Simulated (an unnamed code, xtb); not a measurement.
One start relaxed at several levels (xtb for GFN2-xTB, else the unnamed code in def2-TZVP with def2 ECPs; the unnamed code runs restricted): [ReO(OH)4]+, start shape: pentagonal planar.

```xyz
10

Re     0.2944     0.1324    -0.0027
O      0.1842     1.6693    -1.4135
H      0.4342     2.5467    -1.0841
O     -1.6263     0.9496     0.0817
H     -2.2749     0.5341    -0.5078
O     -0.7824    -0.8994     1.4601
H     -1.2654    -1.6778     1.1411
O      1.5497    -1.3226     0.8169
H      1.5243    -2.1840     0.3717
O      1.9618     0.2517    -0.8634
```
Charge +1, spin multiplicity 1.

Bonds are judged by distance (1.2 times the sum of covalent radii, 1.32 for bridging hydrogen, 1.5 where pieces are held stiffly; atoms across a flat four-ring of two O, N, S or halogen bridges, and doubly bridged s-block atoms, are not joined).

```csv
level,first stationary point,lowering from it (kcal/mol),final structure,point group,O–O bonds (Å),O–Re bonds (Å),O–H bonds (Å),lowest mode (cm⁻¹),"rough cost (core-s, shared machine)"
GFN2-xTB,minimum,0.0,"lost Re–O; formed O–O, centre square planar (bonds: 4 H–O, 1 O–O, 4 O–Re)",Cs,1.370,1.721 to 1.794,0.962 to 0.980,131,-
PBE0-D3(BJ),minimum,0.0,"formed O–O, centre five-coordinate with largest angles of 142° and 131°, with a short O···O contact of 1.43 Å (bonds: 4 H–O, 1 O–O, 5 O–Re)",C1,1.432,1.809 to 2.154,0.966 to 0.976,128,800
```

Spin–orbit coupling is left out, which matters for heavy atoms.
PBE0-D3(BJ): Another start of this set ends 77.6 kcal/mol lower at this level (square pyramidal; C1).
